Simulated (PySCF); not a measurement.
C4H6AsBO.
SMILES with atom numbers: `[AsH2:1][BH:2][c:3]1[cH:4][cH:5][cH:6][o:7]1` (hydrogens: H8, H9 on As1; H10 on B2; H11 on C4; H12 on C5; H13 on C6)

Structure used (GFN2-xTB), in Å, numbered top down from 1:
```xyz
13
C4H6AsBO angstrom
As    -2.753    0.721    0.449
B     -1.486   -0.471   -0.525
C     -0.004   -0.179   -0.325
C      1.166   -0.741   -0.801
C      2.235   -0.009   -0.256
C      1.660    0.961    0.518
O      0.335    0.868    0.489
H     -2.162    0.472    1.801
H     -3.802   -0.327    0.699
H     -1.802   -1.285   -1.306
H      1.234   -1.581   -1.464
H      3.283   -0.171   -0.410
H      2.092    1.743    1.113
```

The closed-shell ground state was solved at several levels (PySCF, density fitting, gas phase). The calculation is non-relativistic and has no spin–orbit coupling, an omission that weighs most on arsenic.

| level | basis functions | total energy (Eh) | HOMO (eV) | LUMO (eV) | gap (eV) | dipole (D) |
| --- | --- | --- | --- | --- | --- | --- |
| PBE0/def2-SVPD | 209 | -2490.9338 | -6.88 | -2.03 | 4.85 | 2.61 |
| CAM-B3LYP/def2-SVPD | 209 | -2491.4906 | -8.09 | -0.98 | 7.11 | 2.58 |

(1) What might PBE0/pcSseg-1 (173 basis functions) give for the same quantities?

(2) Over all these levels, which gives the widest orbital gap and which the narrowest?

(3) How far do the dipole and the HOMO energy spread over the levels?

Results:

(1) Total energy -2491.1165 Eh, HOMO -6.90 eV, LUMO -2.01 eV, gap 4.89 eV, dipole 2.65 D.

(2) CAM-B3LYP/def2-SVPD (range-separated hybrid) has the widest, 7.11 eV, and PBE0/def2-SVPD (global hybrid, 25 % exact exchange) the narrowest, 4.85 eV. The two share the basis. From the narrowest to the widest the HOMO moves by -1.21 eV and the LUMO by +1.05 eV.

(3) The dipole runs from 2.58 to 2.65 D (mean 2.61 D) and the HOMO from -8.09 to -6.88 eV.

One conformer stands for the species.

Wall-clock times with 13 atoms in the input: TDDFT CAM-B3LYP/def2-SVPD, 36 s on one thread (processor not recorded); PBE0/pcSseg-1 NMR shielding, 52 s on one thread of Arm Neoverse N1; TDDFT PBE0/def2-SVPD, 63 s on one thread of Arm Neoverse N1. This isn't a like-for-like benchmark. Some hosts were shared with other jobs.
